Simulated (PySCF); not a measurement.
Intended: O3, singlet, at a GFN2-xTB geometry, HF/def2-SVP, IEF-PCM(water) (PySCF).

Here is a job for PySCF.
```python
from pyscf import gto, scf, solvent

mol = gto.M(
    atom='''
O    -0.06945708    1.07326302   -0.18881454
O     0.00362457   -0.00592030    0.40975419
O     0.06583251   -1.06734272   -0.22093965
''',
    basis='def2-svp',
    verbose=4,
)

mf = scf.RHF(mol)
mf.PCM()
mf.kernel()
```

Output, abridged:

```
PySCF version 2.14.0

[INPUT] verbose = 4
[INPUT] num. atoms = 3
[INPUT] num. electrons = 24
[INPUT] charge = 0
[INPUT] spin (= nelec alpha-beta = 2S) = 0
[INPUT] symmetry False subgroup None
[INPUT] Mole.unit = angstrom
[INPUT] Symbol           X                Y                Z      unit          X                Y                Z       unit  Magmom
[INPUT]  1 O     -0.069457080000   1.073263020000  -0.188814540000 AA   -0.131254858612   2.028173167424  -0.356807768936 Bohr   0.0
[INPUT]  2 O      0.003624570000  -0.005920300000   0.409754190000 AA    0.006849444619  -0.011187745575   0.774323197493 Bohr   0.0
[INPUT]  3 O      0.065832510000  -1.067342720000  -0.220939650000 AA    0.124405413993  -2.016985421848  -0.417515428557 Bohr   0.0

nuclear repulsion = 70.5794798051943
number of shells = 18
number of NR pGTOs = 72
number of NR cGTOs = 42
basis = def2-svp
ecp = {}

******** <class 'pyscf.scf.hf.RHF'> ********
method = RHF
initial guess = minao
damping factor = 0
level_shift factor = 0
DIIS = <class 'pyscf.scf.diis.CDIIS'>
diis_start_cycle = 1
diis_space = 8
diis_damp = 0
SCF conv_tol = 1e-09
SCF conv_tol_grad = None
SCF max_cycles = 50
direct_scf = True
direct_scf_tol = 1e-13
Set gradient conv threshold to 3.16228e-05
Initial guess from minao.
init E= -224.581027141287
  HOMO = -0.324177494285054  LUMO = -0.167303629957618  gap/eV = 4.26876
cycle= 1 E= -223.915432888117  delta_E= 0.666  |g|= 0.917  |ddm|= 2.29
  HOMO = -0.503971404002189  LUMO = -0.118617185229488  gap/eV = 10.48602
cycle= 2 E= -223.962969872271  delta_E= -0.0475  |g|=  0.8  |ddm|= 0.968
  HOMO = -0.507760400061169  LUMO = -0.0488182847694585  gap/eV = 12.48845
cycle= 3 E= -224.067456818745  delta_E= -0.104  |g|= 0.0636  |ddm|= 0.45
  HOMO = -0.488429282672452  LUMO = -0.0287056964642849  gap/eV = 12.50972
cycle= 4 E= -224.068848282718  delta_E= -0.00139  |g|= 0.0222  |ddm|= 0.087
  HOMO = -0.492985892085599  LUMO = -0.0308522119848851  gap/eV = 12.57530
cycle= 5 E= -224.069128976753  delta_E= -0.000281  |g|= 0.00747  |ddm|= 0.0469
  HOMO = -0.492347755255788  LUMO = -0.0295793039285481  gap/eV = 12.59257
cycle= 6 E= -224.069170781285  delta_E= -4.18e-05  |g|= 0.00298  |ddm|= 0.0181
  HOMO = -0.492971974700374  LUMO = -0.0295790195983692  gap/eV = 12.60956
cycle= 7 E= -224.069179110343  delta_E= -8.33e-06  |g|= 0.00106  |ddm|= 0.0076
  HOMO = -0.493156000346287  LUMO = -0.0294507509150037  gap/eV = 12.61806
cycle= 8 E= -224.069180052189  delta_E= -9.42e-07  |g|= 0.000186  |ddm|= 0.00282
  HOMO = -0.493185684793574  LUMO = -0.0294750479799761  gap/eV = 12.61821
cycle= 9 E= -224.069180065279  delta_E= -1.31e-08  |g|= 2.61e-05  |ddm|= 0.000273
  HOMO = -0.493186829262793  LUMO = -0.0294726074225471  gap/eV = 12.61831
cycle= 10 E= -224.069180065591  delta_E= -3.12e-10  |g|= 7.06e-06  |ddm|= 4.28e-05
  HOMO = -0.493186864162277  LUMO = -0.0294726528483134  gap/eV = 12.61831
Extra cycle  E= -224.069180065618  delta_E= -2.66e-11  |g|= 3.6e-06  |ddm|= 1.11e-05
converged SCF energy = -224.069180065618
```

**Question.** Find the mistake and give the fix.

**Answer.** mf.PCM() returns a new object, which wasn't kept. The run ends without an error, but with the wrong result: -224.06918 Eh against -224.07194 Eh for the correct input (1.73 kcal/mol). Mend: mf = mf.PCM().
```diff
 mf = scf.RHF(mol)
-mf.PCM()
+mf = mf.PCM()
+mf.with_solvent.method = 'IEF-PCM'
+mf.with_solvent.eps = 78.3553
 mf.kernel()
```
